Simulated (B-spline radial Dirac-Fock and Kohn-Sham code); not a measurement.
**Core-level shifts of seaborgium with charge state**

Model: relaxed Dirac-Fock hole states (ΔSCF) with Breit and QED corrections and a finite nucleus. Program: an atomic code on a B-spline grid. Each ion is free and in its tabulated ground configuration. Correlation and solid-state effects are left out.

Reference: Sg⁶⁸⁺, [Kr] 4d2, with L1 37171.2 eV, M1 12908.1 eV, M2 12450.9 eV, M4 9818.2 eV, M5 9460.4 eV. Shifts from it, in eV (a dash: the subshell is empty, belongs to an open shell averaged over j, or its hole state is left out as unreliable):

```tsv
ion	configuration	L1	M1	M2	M4	M5
Sg⁶⁹⁺	[Kr] 4d1	?	?	?	?	?
Sg⁷⁰⁺	[Ar] 3d10 4s2 4p6	+265.5	+236.3	+239.2	+237.7	+235.5
Sg⁷¹⁺	[Ar] 3d10 4s2 4p5	+401.6	+354.6	+358.4	+357.6	+354.4
Sg⁷²⁺	[Ar] 3d10 4s2 4p4	+538.7	+473.7	+478.3	+478.3	+474.0
Sg⁷³⁺	[Ar] 3d10 4s2 4p3	+676.8	+593.5	–	+599.6	+594.3
```

Q: Give the missing shifts for Sg⁶⁹⁺.

A: L1 +132.2, M1 +117.7, M2 +119.1, M4 +118.4, M5 +117.3 (eV).

Values without a named source are computed, but for edge energies of neutral atoms, which are taken from tables.
